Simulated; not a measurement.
`O[SiH]1OC[SiH2]1` + `[F][Sb]([SiH3])[SiH3]` → `[SiH3][SiH]1OC[SiH2]1` + `[OH][Sb]([F])[SiH3]`  (redistribution)

Program: an electronic-structure code. Geometries: PBE0-D4/def2-TZVP. ΔE: electronic, gas phase. CCSD(T)/CBS is the MP2 limit (def2-TZVPP, def2-QZVPP) plus CCSD(T) − MP2 in def2-TZVPP, frozen cores. def2 core potentials past Kr. For Sb outer-core shells are correlated without core-valence functions, which leaves a few kJ/mol of doubt a bond. Each species was taken in one conformer, which may not be the lowest.

`O[SiH]1OC[SiH2]1`:

```xyz
11

O    -1.568    0.546   -1.692
Si   -0.297    0.875   -0.708
O     1.004   -0.151   -0.881
C     1.045   -0.992    0.296
Si   -0.320   -0.160    1.368
H    -1.644    1.042   -2.509
H     0.130    2.277   -0.975
H     0.830   -2.028    0.018
H     2.048   -0.954    0.728
H     0.210    0.579    2.546
H    -1.439   -1.035    1.807
```

`[F][Sb]([SiH3])[SiH3]`:

Cartesian coordinates in Å:
```
F 1.966 1.429 0.801
Sb 0.030 1.412 0.906
Si -0.289 0.842 -1.596
Si -0.107 -1.113 1.446
H -0.035 2.046 -2.429
H 0.616 -0.258 -2.015
H -1.706 0.423 -1.773
H 0.290 -1.354 2.857
H 0.761 -1.904 0.538
H -1.527 -1.523 1.267
```

`[SiH3][SiH]1OC[SiH2]1`:

Z-matrix (Å, degrees):
```
Si
Si 1 2.342
H 1 1.488 2 111.8
H 1 1.490 2 108.6 3 -119.9
H 1 1.488 2 110.2 3 121.1
O 2 1.680 1 113.0 3 -64.4
Si 2 2.326 1 120.8 3 -156.5
H 2 1.493 1 109.1 3 60.7
C 6 1.445 2 106.8 1 -120.1
H 7 1.488 2 120.0 1 2.8
H 7 1.488 2 121.4 1 -139.4
H 9 1.094 6 109.5 2 -119.9
H 9 1.094 6 109.6 2 121.8
```

`[OH][Sb]([F])[SiH3]`:

Cartesian coordinates in Å:
```
O 0.530 1.947 -0.980
Sb 1.428 0.773 0.291
F 2.079 -0.510 -0.992
Si -0.669 -0.720 0.744
H -0.141 1.501 -1.506
H -1.562 -0.067 1.739
H -1.400 -0.865 -0.546
H -0.265 -2.058 1.250
```

```csv
species,MP2/def2-TZVPP energy (Eh)
`O[SiH]1OC[SiH2]1`,-769.99413
`[F][Sb]([SiH3])[SiH3]`,-921.00219
`[SiH3][SiH]1OC[SiH2]1`,-985.02902
`[OH][Sb]([F])[SiH3]`,-705.92059
```

Task: Work out ΔE.

Result: ΔE = (-985.02902) + (-705.92059) − (-769.99413) − (-921.00219) = 0.04671 Eh = +29.3 kcal/mol. CCSD(T)/CBS gives +27.5 kcal/mol.

Largest T1 diagnostic among the species: 0.015.

In def2-TZVPP, CCSD(T) changes the Hartree–Fock value by −2.9 kcal/mol (the triples alone add −0.7 kcal/mol) and MP2 changes it by −1.2 kcal/mol. From PBE to PBE0 (25 % exact exchange), in def2-TZVPP and without D4, ΔE moves by +2.9 kcal/mol. Leaving LDA and LC-ωPBE aside and taking each functional with its dispersion term where it has one, the values, not all of them listed here, spread over 6.4 kcal/mol, from revPBE-D4 to BHLYP-D4. LDA lies +2.6 kcal/mol from PBE without D4.

Wall times of runs on species here (8 to 13 atoms): revPBE-D4/def2-TZVPP single point (4 runs), 1.1 to 3.2 s each on 2 to 4 threads; PBE-D4/def2-TZVPP single point (4 runs), 1.4 to 3.9 s each on 2 to 4 threads; BHLYP-D4/def2-TZVPP single point (4 runs), 1.8 to 5.5 s each on 2 to 4 threads; MP2/def2-QZVPP single point (4 runs), 9 to 34 s each on 2 to 4 threads, plus one NVIDIA H100 GPU for one of the runs; PBE0-D4/def2-TZVP relaxation (4 runs), 17 to 51 s each on 2 to 4 threads; PBE0-D4/def2-TZVP vibrational analysis (4 runs), 85 s to 6 min each on 2 to 4 threads. They ran on various Arm Neoverse and Intel Xeon processors (where recorded). Some hosts and some GPUs were shared, so the times are rough. The program was a development build.
